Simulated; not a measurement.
All-electron atom: the polonium ion Po53+ in [Ar] 3d10 4s2 4p1 (the NIST ground configuration). All-electron calculation, scalar-relativistic Kohn-Sham, SCAN, spin-unpolarised, spherical densities, finite nucleus; meta-GGA in the generalised Kohn-Sham scheme; Fermi nuclear charge, rms radius 5.5628 fm. Program: a radial shooting solver on a logarithmic mesh with Libxc functionals.

Normalised radial functions P(r) = r R(r), r in bohr:

r              2s       3p
0.001373   1.1309   0.0253
0.001745   1.3174   0.0374
0.0022     1.5112   0.0545
0.002797   1.7177   0.0802
0.003556   1.9162   0.1176
0.004521   2.0845   0.1716
0.005701   2.1880   0.2453
0.007247   2.1913   0.3511
0.009213   2.0357   0.4945
0.01162    1.6797   0.6747
0.01477    1.0510   0.9037
0.01878    0.1402   1.1635
0.02387   -1.0054   1.4174
0.0301    -2.2053   1.5924
0.03827   -3.3096   1.5993
0.04865   -3.9838   1.3085
0.06135   -4.0108   0.6609
0.07799   -3.3711  -0.3630
0.09915   -2.3071  -1.5243
0.126     -1.2370  -2.4332
0.159     -0.5132  -2.7042
0.2021    -0.1447  -2.2631
0.2569    -0.0259  -1.4018
0.324     -0.0029  -0.6359
0.4118    -0.0001  -0.1864
0.5236    0.0000  -0.0332
0.6656    0.0000  -0.0030
0.8394    0.0000  -0.0001
1.067     0.0000  0.0000

2s: eigenvalue -19812.0 eV, 1 radial node at r = 0.0194 bohr, <r> = 0.0652 bohr, 90 % of the charge inside 0.102 bohr. 3p: eigenvalue -6186.8 eV, 1 radial node at r = 0.0721 bohr, <r> = 0.167 bohr, 90 % of the charge inside 0.249 bohr.

Cost: the run behind this took 0.09 s of wall time on one thread (processor not recorded).
